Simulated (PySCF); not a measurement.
formamidinium (CH5N2), SMILES NC=[NH2+], charge +1. Atoms are numbered in the order given.

```xyz
8

N      0.0000     1.1682    -0.1757
C      0.0000     0.0000     0.4278
N      0.0000    -1.1682    -0.1757
H      0.0000     1.2718    -1.1893
H      0.0000     2.0229     0.3753
H      0.0000     0.0000     1.5203
H      0.0000    -1.2718    -1.1893
H      0.0000    -2.0229     0.3753
```
Charge +1, spin multiplicity 1.

Geometry: PBE-D3(BJ)/def2-TZVP. One conformer was computed; it need not be the lowest.

These are CAM-B3LYP/def2-TZVPD in PySCF values and carry that method's errors.

ESP charges are fitted to the potential on shells at 1.4 to 2.0 van der Waals radii. Atomic charges (e):

```tsv
atom	ESP fit	IAO	meta-Löwdin
N1	-0.74	-0.40	[?]
C2	0.53	0.24	[?]
N3	-0.74	-0.40	[?]
H4	0.46	0.33	[?]
H5	0.43	0.34	[?]
H6	0.16	0.22	[?]
H7	0.46	0.33	[?]
H8	0.43	0.34	[?]
```

Complete the blanks. (An estimate is asked for; the answer gives what the named calculation found.)


- N1, meta-Löwdin: -0.31
- C2, meta-Löwdin: 0.24
- N3, meta-Löwdin: -0.31
- H4, meta-Löwdin: 0.29
- H5, meta-Löwdin: 0.30
- H6, meta-Löwdin: 0.19
- H7, meta-Löwdin: 0.29
- H8, meta-Löwdin: 0.30
